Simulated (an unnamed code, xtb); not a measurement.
**Relative energy of two isomers of C3H9ISn**

Structure X is `C[CH2][Sn@H]([CH3])[I]`, a singlet and structure Y is `[CH3][Sn]([CH3])([CH3])[I]`, a singlet. Both are isolated molecules in the gas phase, relaxed with PBE0-D3(BJ)/def2-SVP; each stands in its lowest conformer found.

Quicker runs give these differences E(Y) − E(X): GFN2-xTB +7.5 kcal/mol; HF/STO-3G −12.3 kcal/mol (at GFN2-xTB geometries); r2SCAN-D4/def2-SVP −7.2 kcal/mol (at GFN2-xTB geometries).

Estimate E(Y) − E(X) at the level CCSD(T)/def2-SVP + ΔMP2/def2-TZVPP.

Calculated at CCSD(T)/def2-SVP + ΔMP2/def2-TZVPP: E(Y) − E(X) = −10.3 kcal/mol, so structure Y lies lower.

The same difference at several levels:

| level | geometry | E(Y) − E(X) (kcal/mol) | departure from the last row (kcal/mol) | job, with rough time for the two |
| --- | --- | --- | --- | --- |
| GFN2-xTB | GFN2-xTB | +7.5 | +17.8 | optimisation |
| HF/STO-3G | GFN2-xTB | −12.3 | −2.0 | single point, 3.1 s |
| r2SCAN-D4/def2-SVP | GFN2-xTB | −7.2 | +3.1 | single point, 7.8 s |
| PBE0-D3(BJ)/def2-SVP | PBE0-D3(BJ)/def2-SVP | −6.8 | +3.5 | optimisation, 1.9 min |
| HF/def2-SVP | PBE0-D3(BJ)/def2-SVP | −7.0 | +3.3 | part of the CCSD(T) run |
| MP2/def2-SVP | PBE0-D3(BJ)/def2-SVP | −7.3 | +3.0 | part of the CCSD(T) run |
| CCSD(T)/def2-SVP | PBE0-D3(BJ)/def2-SVP | −6.3 | +4.0 | single point |
| CCSD(T)/def2-SVP + ΔMP2/def2-TZVPP | PBE0-D3(BJ)/def2-SVP | −10.3 |  | single point, 3.1 min |

As drawn, Y has 1 C–Sn, 1 C–H in place of 1 C–C, 1 Sn–H.

GFN2-xTB puts the two in the other order. The largest departure from CCSD(T)/def2-SVP + ΔMP2/def2-TZVPP is that of GFN2-xTB, 17.8 kcal/mol. The last row adds to CCSD(T) the change of the MP2 difference between the two basis sets, here −4.0 kcal/mol, a large step that makes the value less sure.

With harmonic frequencies from PBE0-D3(BJ)/def2-SVP (ideal gas, rigid rotor, one conformer each, 1000 K, 1 atm): on the last row, ΔE + ΔZPE = −10.3 kcal/mol. A mode under 50 cm⁻¹ makes harmonic enthalpies and free energies unreliable, so none is given.

The correlated steps freeze 11 core orbitals; the filled d shell of I and Sn is correlated, in a basis made for valence electrons. Atoms past krypton carry core potentials in the def2 sets, other sets are all-electron and non-relativistic, and no spin–orbit term is included. Programs: unnamed code, xtb 6.7.1; the last row on 2 threads of Arm Neoverse V1 on a shared host.
